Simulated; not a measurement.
CH₃₀Si₂₁, an alloyed nanocrystal cut from the lattice of silicon (1 C, side) was relaxed with PBE-D4 (def2-SVP) in these states: charge +1 doublet, neutral singlet. The geometries follow in no particular order.

Single mean-field runs in def2-SVP are fitted with def2-universal-jkfit.

A:

```xyz
52

C    -1.218    3.272   -1.003
Si   -0.532    1.642    3.719
Si   -1.183    2.414   -4.436
Si   -3.353    0.542   -1.955
Si   -0.317   -0.031    0.094
Si   -0.140   -1.197   -3.443
Si   -2.650   -1.400    2.469
Si    0.199   -1.903    5.035
Si    0.544   -3.340    1.494
Si    1.819    1.850   -2.231
Si    2.868   -1.611   -1.038
Si    2.628   -0.150    2.583
Si   -2.362    2.637   -2.405
Si   -1.700    0.709    1.902
Si    0.255    2.221   -0.457
Si    1.159    0.153    4.396
Si    0.617    0.949   -4.038
Si   -1.605   -0.994   -1.606
Si    1.491   -1.273    0.858
Si    1.655   -2.587   -2.808
Si   -0.974   -2.863    3.229
Si    3.659    0.534   -1.601
H    -0.806    4.253   -1.330
H    -1.842    3.486   -0.107
H     0.015    2.986    3.318
H    -1.555    1.825    4.811
H    -0.631    3.744   -4.881
H    -2.096    1.854   -5.493
H    -4.227    0.567   -0.726
H    -4.174    0.122   -3.145
H    -0.903   -1.799   -4.597
H    -3.617   -1.065    3.581
H    -3.401   -1.914    1.270
H    -0.747   -1.678    6.185
H     1.292   -2.852    5.454
H    -0.142   -3.931    0.291
H     1.638   -4.262    1.963
H     2.233    3.281   -2.521
H     3.999   -2.508   -0.595
H     3.090    1.178    2.041
H     3.826   -0.973    2.975
H    -3.469    3.646   -2.584
H    -2.746    1.636    1.333
H     0.946    2.822    0.739
H     1.899    0.759    5.562
H     1.564    0.843   -5.209
H    -2.037   -2.362   -1.138
H     1.143   -3.933   -2.367
H     2.590   -2.762   -3.978
H    -1.661   -4.138    3.661
H     4.411    1.155   -0.455
H     4.548    0.444   -2.816
```

B:

Cartesian coordinates in Å:
```
C 0.822 3.324 -1.374
Si -2.412 2.177 2.512
Si 2.769 1.934 -4.004
Si -0.902 1.173 -3.650
Si -0.349 0.275 -0.106
Si 1.691 -1.561 -2.753
Si -4.099 -0.395 0.178
Si -3.596 -1.203 3.906
Si -1.522 -3.044 1.277
Si 3.380 1.036 -0.457
Si 2.239 -2.326 0.977
Si 0.159 -0.443 3.617
Si 0.730 2.821 -3.213
Si -2.436 1.258 0.347
Si 1.259 1.989 -0.082
Si -1.956 0.479 4.079
Si 3.338 0.117 -2.623
Si -0.424 -0.658 -2.258
Si 0.138 -1.392 1.469
Si 2.201 -3.249 -1.191
Si -3.632 -2.104 1.730
Si 3.857 -0.626 1.139
H 1.568 4.145 -1.283
H -0.163 3.757 -1.089
H -1.352 3.248 2.595
H -3.745 2.812 2.822
H 3.866 2.971 -3.942
H 2.596 1.514 -5.443
H -2.295 1.680 -3.367
H -0.824 0.797 -5.110
H 1.687 -2.133 -4.152
H -5.461 0.191 0.464
H -4.111 -0.958 -1.221
H -4.948 -0.623 4.241
H -3.299 -2.301 4.898
H -1.485 -3.609 -0.122
H -1.241 -4.168 2.244
H 4.442 2.113 -0.418
H 2.527 -3.410 1.991
H 1.216 0.633 3.666
H 0.509 -1.495 4.641
H 0.399 4.049 -4.031
H -2.687 2.355 -0.664
H 1.239 2.612 1.295
H -1.979 1.059 5.475
H 4.679 -0.480 -2.981
H -1.478 -1.737 -2.329
H 1.167 -4.347 -1.249
H 3.546 -3.853 -1.512
H -4.702 -3.169 1.651
H 3.844 -0.048 2.533
H 5.234 -1.185 0.875
```

Judge from the bond lengths which geometry belongs to which state (an estimate).

A is the charge +1 doublet (Si5–Si14 2.394 Å, Si10–Si15 2.394 Å, Si5–Si15 2.388 Å); B is the neutral singlet (Si5–Si14 2.351 Å, Si10–Si15 2.355 Å, Si5–Si15 2.351 Å).

Run times: of two timed runs behind this (PBE-D4/def2-SVP relaxation; inputs of 52 atoms), the shorter took 42 s of wall time and the longer 69 s, on one NVIDIA H100 GPU, with 2 threads of AMD EPYC 7R13. Launch command: `dft run in.yaml --threads 2 --pin off --events-out ev --progress --plain --max-ram 32768MiB --backend cuda --devices 0, --max-vram 18GiB`. The hosts and some GPUs were shared with other jobs. The program was a development build.
